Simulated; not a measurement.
Question: Cn XXXII, 81 electrons, occupied as [Kr] 4d10 4f14 5s2 5p(1/2: 2, 3/2: 3) 5d10 5f(5/2: 4, 7/2: 0) (not the ground configuration). Method: Dirac Kohn-Sham, BLYP, spin-unpolarised, spherical densities, finite nucleus; Fermi nuclear charge, rms radius 6.07 fm (estimated from 0.836 A^(1/3) + 0.57 fm); computed with a radial shooting solver on a logarithmic mesh with Libxc functionals.

Spin-orbit splittings of the eigenvalues, e(l+1/2) - e(l-1/2), with zeta = 2 splitting/(2l+1) and mean radii in bohr:

shell  occ.  splitting (eV)  zeta (eV)  <r> j=l-1/2  <r> j=l+1/2
2p        6           10840       7230      0.03121      0.04460
3p        6            2623       1749      0.09857       0.1224
3d       10               ?          ?       0.1043       0.1107
4p        6           753.1      502.1       0.2238       0.2667
4d       10           122.4      48.96       0.2577       0.2690
4f       14           36.35      10.39       0.2475       0.2527
5p        5           233.2      155.5       0.4481       0.5204
5d       10           36.39      14.56       0.5370       0.5554
5f        4           9.638      2.754       0.5836       0.5917

Estimate the 3d splitting.

Answer: 448.5 eV (zeta = 179.4 eV).

Cost: the run behind this took 0.24 s of wall time on one thread (processor not recorded).
